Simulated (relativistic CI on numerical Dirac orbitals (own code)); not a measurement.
# Calculated levels, Og60+

Calculated at this level of theory: Dirac-Coulomb-Breit CI, orbitals from a KLI potential per configuration, QED by a radiative potential, unscaled Slater integrals (own radial code, finite nucleus).

Configurations in the expansion (outside the closed core [Ar] 3d10): 4s²4p⁶4d¹⁰4f¹², 4s²4p⁶4d⁹4f¹³, 4s²4p⁶4d¹⁰4f¹¹5s, 4s²4p⁶4d⁸4f¹⁴, 4s²4p⁶4d¹⁰4f¹⁰5s², 4s²4p⁵4d¹⁰4f¹³, 4s²4p⁶4d¹⁰4f¹¹5p, 4s²4p⁶4d¹⁰4f¹⁰5s5p, 4s²4p⁶4d⁹4f¹²5s, 4s²4p⁶4d⁹4f¹¹5s², 4s²4p⁶4d⁸4f¹³5s, 4s²4p⁶4d¹⁰4f¹¹5d, 4s²4p⁴4d¹⁰4f¹⁴, 4s²4p⁶4d¹⁰4f¹⁰5s5d, 4s²4p⁶4d¹⁰4f¹⁰5p², 4s4p⁶4d¹⁰4f¹³, 4s²4p⁶4d⁹4f¹²5p, 4s²4p⁵4d⁹4f¹⁴, 4s²4p⁶4d¹⁰4f¹¹5f, 4s²4p⁶4d¹⁰4f¹¹6s, 4s²4p⁶4d¹⁰4f¹¹5g, 4s²4p⁵4d¹⁰4f¹¹5s², 4s²4p⁶4d⁸4f¹³5d, 4s²4p⁵4d¹⁰4f¹²5s, 4s²4p⁶4d¹⁰4f¹¹6d, 4p⁶4d¹⁰4f¹⁴, 4s4p⁶4d⁹4f¹⁴, 4s²4p⁶4d¹⁰4f¹¹7s, 4s²4p⁴4d¹⁰4f¹³5s, 4s²4p⁴4d¹⁰4f¹³5p, 4s4p⁵4d¹⁰4f¹⁴, 4p⁶4d¹⁰4f¹³5s. Levels of other configurations are missing.

The lowest level is 4s²4p⁶4d¹⁰4f¹² ³H6, with 91 % of that term; Hund's rules for 4s²4p⁶4d¹⁰4f¹² give ³H with J = 6, in agreement.

```
No.   Configuration  Term  J   E (eV)    %  Landé g      jj configuration (%)
  1  4s²4p⁶4d¹⁰4f¹²    ³H  6    0.000   91    1.141              4f7/2^6 (99)
  2  4s²4p⁶4d¹⁰4f¹²    ³F  4    2.222   60    1.132             4f7/2^6 (100)
  3  4s²4p⁶4d¹⁰4f¹²    ¹D  2   11.429   52    1.091              4f7/2^6 (99)
  4  4s²4p⁶4d¹⁰4f¹²    ³P  0   26.470   53                       4f7/2^6 (99)
  5  4s²4p⁶4d¹⁰4f¹²    ³H  5   50.301  100    1.022     4f5/2^5 4f7/2^7 (100)
  6  4s²4p⁶4d¹⁰4f¹²    ¹G  4   53.311   39    1.032     4f5/2^5 4f7/2^7 (100)
  7  4s²4p⁶4d¹⁰4f¹²    ³F  3   54.182  100    1.072     4f5/2^5 4f7/2^7 (100)
  8  4s²4p⁶4d¹⁰4f¹²    ³P  2   62.216   57    1.149      4f5/2^5 4f7/2^7 (99)
  9  4s²4p⁶4d¹⁰4f¹²    ¹I  6   63.552   91    1.003      4f5/2^5 4f7/2^7 (99)
 10  4s²4p⁶4d¹⁰4f¹²    ³P  1   67.694  100    1.490     4f5/2^5 4f7/2^7 (100)
 11  4s²4p⁶4d¹⁰4f¹²    ³H  4  103.298   72    0.851     4f5/2^4 4f7/2^8 (100)
 12  4s²4p⁶4d¹⁰4f¹²    ³F  2  110.927   46    0.892      4f5/2^4 4f7/2^8 (99)
 13  4s²4p⁶4d¹⁰4f¹²    ¹S  0  129.518   53               4f5/2^4 4f7/2^8 (99)
 14     4f¹¹(4I°)5s   ⁵I°  8  498.425   73    1.203           4f7/2^5 5s (98)
 15     4f¹¹(4I°)5s   ³I°  7  501.736   54    1.095           4f7/2^5 5s (99)
 16     4f¹¹(2G°)5s   ³G°  5  505.522   47    1.227           4f7/2^5 5s (99)
 17     4f¹¹(2G°)5s   ¹G°  4  507.437   25    1.044           4f7/2^5 5s (99)
 18     4f¹¹(2H°)5s   ³H°  6  508.323   49    1.208           4f7/2^5 5s (99)
 19     4f¹¹(2P°)5s   ³P°  2  510.406   40    1.378           4f7/2^5 5s (99)
 20     4f¹¹(4G°)5s   ³G°  5  510.576   29    1.059           4f7/2^5 5s (99)
 21     4f¹¹(2D°)5s   ³D°  1  511.265   41    0.917          4f7/2^5 5s (100)
 22     4f¹¹(2D°)5s   ³D°  3  518.887   61    1.292           4f7/2^5 5s (98)
 23     4f¹¹(2D°)5s   ³D°  2  520.115   35    1.007           4f7/2^5 5s (98)
 24     4f¹¹(2F°)5s   ³F°  4  523.592   52    1.253           4f7/2^5 5s (97)
 25     4f¹¹(2F°)5s   ¹F°  3  525.181   28    1.031           4f7/2^5 5s (97)
 26     4f¹¹(4I°)5s   ⁵I°  7  549.084   73    1.145   4f5/2^5 4f7/2^6 5s (99)
 27     4f¹¹(4I°)5s   ⁵I°  6  550.468   48    1.025   4f5/2^5 4f7/2^6 5s (99)
 28     4f¹¹(4F°)5s   ⁵F°  5  555.589   38    1.146   4f5/2^5 4f7/2^6 5s (99)
 29     4f¹¹(2H°)5s   ³H°  4  555.918   32    1.006   4f5/2^5 4f7/2^6 5s (99)
 30     4f¹¹(2H°)5s   ³H°  6  556.971   40    1.180   4f5/2^5 4f7/2^6 5s (99)
 31     4f¹¹(2K°)5s   ³K°  8  558.165   50    1.116   4f5/2^5 4f7/2^6 5s (97)
 32     4f¹¹(4F°)5s   ³F°  4  558.419   29    1.141   4f5/2^5 4f7/2^6 5s (99)
 33     4f¹¹(2G°)5s   ³G°  3  558.672   34    1.017  4f5/2^5 4f7/2^6 5s (100)
 34     4f¹¹(2H°)5s   ¹H°  5  558.680   29    1.058   4f5/2^5 4f7/2^6 5s (99)
 35     4f¹¹(4S°)5s   ⁵S°  2  558.695   48    1.511   4f5/2^5 4f7/2^6 5s (99)
 36     4f¹¹(2K°)5s   ³K°  7  559.659   28    1.001   4f5/2^5 4f7/2^6 5s (98)
 37     4f¹¹(4S°)5s   ³S°  1  560.572   43    1.097  4f5/2^5 4f7/2^6 5s (100)
 38     4f¹¹(4G°)5s   ⁵G°  5  561.936   44    1.208   4f5/2^5 4f7/2^6 5s (98)
 39     4f¹¹(2D°)5s   ³D°  3  563.118   53    1.257   4f5/2^5 4f7/2^6 5s (99)
 40     4f¹¹(4G°)5s   ³G°  4  563.579   34    1.090   4f5/2^5 4f7/2^6 5s (99)
 41     4f¹¹(2D°)5s   ¹D°  2  564.323   40    0.992   4f5/2^5 4f7/2^6 5s (99)
 42     4f¹¹(2P°)5s   ³P°  0  564.571   75           4f5/2^5 4f7/2^6 5s (100)
 43     4f¹¹(2P°)5s   ³P°  1  565.748   44    1.289  4f5/2^5 4f7/2^6 5s (100)
 44     4f¹¹(2I°)5s   ³I°  7  565.945   73    1.095  4f5/2^5 4f7/2^6 5s (100)
 45     4f¹¹(2I°)5s   ³I°  6  565.972   58    1.025   4f5/2^5 4f7/2^6 5s (99)
```

Energies count from the lowest computed level; ° marks odd parity. Percentages are summed over parent terms; the parents shown are those of the largest component, closed shells are left out there. Filled j subshells are mostly left out of the jj labels.

The mean weight of the leading LS term, summed over parents, in these 45 levels is 52 %, and that of the leading jj configuration (from the same eigenvectors) 99 %, so jj coupling describes them better and the LS labels are nominal.

At this charge energies of transitions that change n are usually good to better than 1 %, and those within a shell (Δn = 0) to a few per cent.

LS names give the leading component of a level, which can be under half, so a name can repeat, a term be missing and a line seem to break the LS rules.

The run behind this took 11 s (wall time) on one thread (processor not recorded).
